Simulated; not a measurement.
Correlation energies from several functionals, in hartree. Species: At74+ [Ne] 3s1; Mn [Ar] 3d5 4s2. Method: non-relativistic Kohn-Sham, r2SCAN, spin-polarised, spherical densities, point nucleus; meta-GGA in the generalised Kohn-Sham scheme; computed with a radial shooting solver on a logarithmic mesh with Libxc functionals. Every spin shell is full or empty, so the densities are truly spherical. Functionals are evaluated on that one density, not self-consistently.

| functional | At74+ | Mn |
|---|---|---|
| PW92 | -1.5490 | -2.0520 |
| VWN5 | -1.5525 | -2.0620 |
| PZ | -1.5547 | -2.0411 |
| Wigner | -0.57771 | -1.2113 |
| Chachiyo | -1.5416 | -2.0116 |
| PBE | -0.46790 | -1.0429 |
| PBEsol | -0.56589 | -1.2051 |
| LYP | -0.56838 | -1.0837 |
| P86 | -1.0261 | -1.1918 |
| PW91 | -0.60516 | -1.1381 |
| OP (B88) | -0.54380 | -1.0363 |
| TPSS | -0.47016 | -1.0472 |
| SCAN | -0.47778 | -1.0570 |
| B95 | -0.83492 | -1.2334 |
| Tao-Mo | -0.43230 | -0.98309 |

Time and hardware: of two timed runs behind this, the shorter needed 0.14 s of wall time and the longer 0.27 s, on one thread (processor not recorded).
